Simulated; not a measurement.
`O[SiH](F)[SiH2]F` + `C=C([SeH])CO` → `C=C([SeH])[SiH2]F` + `OC[SiH](O)F`  (redistribution)

Isolated molecules relaxed with PBE0-D4/def2-TZVP; ΔE leaves out vibrations. CBS: MP2 limit from def2 TZ/QZ plus the TZ coupled-cluster correction, frozen cores. DFT in def2-TZVPP. B3LYP here is the variant with VWN-RPA as its local correlation; programs differ in this. For Se outer-core shells are correlated without core-valence functions, which leaves a few kJ/mol of doubt a bond. Scalar relativity is left out up to krypton. Each species was taken in one conformer, which may not be the lowest.

```csv
level,ΔE (kJ/mol),difference from CCSD(T)/CBS
PBE-D4,-39.6,10.0
r2SCAN-D4,-49.1,0.5
PBE0-D4,-40.9,8.7
B3LYP-D4,-48.0,1.6
ωB97X-V,-44.2,5.4
ωB97M-V,-54.2,-4.6
B2PLYP,-49.5,0.1
PBE,-38.0,11.6
r2SCAN,-48.9,0.7
PBE0,-39.7,9.9
B3LYP,-45.3,4.3
HF/def2-TZVPP,-46.9,2.7
MP2/def2-TZVPP,-54.3,-4.7
SCS-MP2/def2-TZVPP,-52.3,-2.7
CCSD/def2-TZVPP,-49.0,0.6
CCSD(T)/def2-TZVPP,-49.8,-0.2
HF/def2-QZVPP,-47.0,2.6
MP2/def2-QZVPP,-54.2,-4.6
SCS-MP2/def2-QZVPP,-52.4,-2.8
HF/CBS(def2),-47.0,2.6
MP2/CBS(def2),-54.1,-4.5
CCSD/CBS(def2),-48.9,0.7
CCSD(T)/CBS,-49.6,0
```

Largest T1 diagnostic among the species: 0.012.

CCSD(T)/CBS has its own doubt, a few kJ/mol and more with outer-core shells, so smaller differences from it don't rank the levels.

Wall times of runs on species here (9 to 11 atoms): PBE-D4/def2-TZVPP single point (4 runs), 1.7 to 3.7 s each; B97M-V/def2-TZVPP single point (3 runs), 4 to 12 s each; MP2/def2-QZVPP single point (4 runs), 12 to 45 s each; CCSD(T)/def2-TZVPP single point (4 runs), 85 s to 5.3 min each. They ran on 4 threads of Arm Neoverse V1 or Arm Neoverse V2 (where recorded). Some hosts were shared, and the program was a development build.
